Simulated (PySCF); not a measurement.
Match the calculated data to a structure.

All candidates are C6H10S.

| technique | computed result |
| --- | --- |
| 1H NMR | chemical shifts (computed TMS as zero) by class: 6.95 (1 H), 5.62 (1 H), 5.37 (1 H), 5.26 (1 H), 2.26 (3 H), 1.90 (3 H) ppm [GIAO PBE0/pcSseg-1] |
| NMR, other nuclei | isotropic shieldings of nuclei other than C and H, by class: 505 (1 S) ppm [GIAO PBE0/pcSseg-1] |
| Rotational structure | rotational constants A, B, C: 4.683, 1.128, 0.919 GHz [GFN2-xTB] |
| UV, first state | lowest singlet excitation: 4.38 eV (283 nm, f = 0.362) [TDDFT PBE0/def2-SVPD] |
| 13C NMR | chemical shifts (computed TMS as zero) by class: 140.9 (1 C), 139.4 (1 C), 133.8 (1 C), 117.6 (1 C), 21.6 (1 C), 21.5 (1 C) ppm [GIAO PBE0/pcSseg-1] |
| Polarisability | 104.7 au [PBE0/def2-SVPD] |

Gas-phase values; electronic properties from PySCF, density fitting. Levels stand in brackets. Isolated species at its GFN2-xTB geometry (one conformer only). NMR classes are plain means over equivalent atoms (diastereotopic ones count apart unless rotation or inversion swaps them), as if these changed places fast.

Question: Which candidate is it?
A. `C=C/C(C)=C\SC`
B. `CC#CCSCC`
C. `C=C(C)CC(C)=S`
D. `C=CCC1CSC1`
E. `CC(=S)C=C(C)C`

Answer: A. It is `C=C/C(C)=C\SC`. Numbering: `[CH2:1]=[CH:2]/[C:3]([CH3:4])=[CH:5]\[S:6][CH3:7]`. Its formula, C6H10S, gives 2 degrees of unsaturation: 0 rings and 2 π bonds in the structure found. 6 carbons fall into 6 classes; from least to most shielded: alkene CH carbon [C2] (140.9 ppm), alkene CH carbon [C5] (139.4 ppm), fully substituted alkene carbon [C3] (133.8 ppm), terminal =CH2 carbon [C1] (117.6 ppm), S-methyl carbon [C7] (21.6 ppm), allylic carbon [C4] (21.5 ppm). Hydrogen classes from least to most shielded: 1 H on an alkene CH carbon, C2 (6.95 ppm), 1 H on an alkene CH carbon, C5 (5.62 ppm), 1 H on a terminal =CH2 carbon, C1 (5.37 ppm), 1 H on a terminal =CH2 carbon, C1 (5.26 ppm), 3 H on an S-methyl carbon, C7 (2.26 ppm), 3 H on an allylic carbon, C4 (1.90 ppm). The other shieldings belong to: 505 ppm, sulfide sulfur [S6]. S1 is mainly HOMO→LUMO (weight 0.95); the largest Löwdin shares of the orbital it empties are 0.36 on the sulfide sulfur, 0.17 on the fully substituted alkene carbon, 0.16 on an alkene CH carbon and 0.10 on the terminal =CH2 carbon, of the orbital it fills 0.23 on an alkene CH carbon, 0.23 on the terminal =CH2 carbon, 0.16 on an alkene CH carbon and 0.13 on the fully substituted alkene carbon. The optimised geometry has point group Cs and is an asymmetric top.

The others, at the same levels:
- `CC#CCSCC` fails: its computed 13C shifts are 87.5 (1 C), 81.1 (1 C), 29.6 (1 C), 22.3 (1 C), 16.2 (1 C), 4.8 (1 C) ppm, 1H shifts are 3.27 (2 H), 2.71 (2 H), 2.06 (3 H), 1.23 (3 H) ppm and lowest singlet excitation is 5.18 eV (239 nm, f = 0.007) (against 4.38 eV).
- `CC(=S)C=C(C)C` fails: its computed 13C shifts are 251.1 (1 C), 173.5 (1 C), 133.4 (1 C), 47.4 (1 C), 33.3 (1 C), 30.7 (1 C) ppm, 1H shifts are 7.40 (1 H), 3.13 (3 H), 2.68 (3 H), 2.27 (3 H) ppm and lowest singlet excitation is 2.13 eV (582 nm, f = 0.000) (against 4.38 eV).
- `C=C(C)CC(C)=S` fails: its computed 13C shifts are 278.7 (1 C), 154.8 (1 C), 120.9 (1 C), 68.5 (1 C), 41.8 (1 C), 23.6 (1 C) ppm, 1H shifts are 5.35 (1 H), 5.32 (1 H), 3.91 (2 H), 3.06 (3 H), 1.84 (3 H) ppm and rotational constant A is 3.649 GHz (against 4.683 GHz).
- `C=CCC1CSC1` fails: it has 5 carbon classes against 6; its computed 13C shifts are 144.1 (1 C), 123.7 (1 C), 48.8 (1 C), 39.0 (1 C), 35.7 (2 C) ppm, 1H shifts are 5.77 (1 H), 5.44 (1 H), 5.29 (1 H), 3.18 (2 H), 3.13 (1 H), 3.04 (2 H), 2.18 (2 H) ppm and lowest singlet excitation is 4.63 eV (268 nm, f = 0.000) (against 4.38 eV).

Each candidate is one conformer, not necessarily the lowest. Dipoles, sizes and rotational constants follow the conformer. The torsions of the flexible species, by atom-mapped SMILES:
- `[CH2:1]=[CH:2]/[C:3]([CH3:4])=[CH:5]\[S:6][CH3:7]`: C1–C2–C3–C4 0°, C3–C5–S6–C7 180°
- `[CH3:1][C:2]#[C:3][CH2:4][S:5][CH2:6][CH3:7]`: C3–C4–S5–C6 -57°, C4–S5–C6–C7 -74°
- `[CH3:1][C:2](=[S:3])[CH:4]=[C:5]([CH3:6])[CH3:7]`: C1–C2–C4–C5 -179°
- `[CH2:1]=[C:2]([CH3:3])[CH2:4][C:5]([CH3:6])=[S:7]`: C1–C2–C4–C5 106°, C2–C4–C5–C6 -63°
- `[CH2:1]=[CH:2][CH2:3][CH:4]1[CH2:5][S:6][CH2:7]1`: C1–C2–C3–C4 -118°, C2–C3–C4–C5 178°

Wall-clock times with 17 atoms in the input: PBE0/pcSseg-1 NMR shielding (5 runs), 18 to 50 s each; TDDFT PBE0/def2-SVPD (4 runs), 24 to 71 s each. They ran on one thread of various Arm Neoverse and Intel Xeon processors. This isn't a like-for-like benchmark. The hosts were shared, so the times are rough.
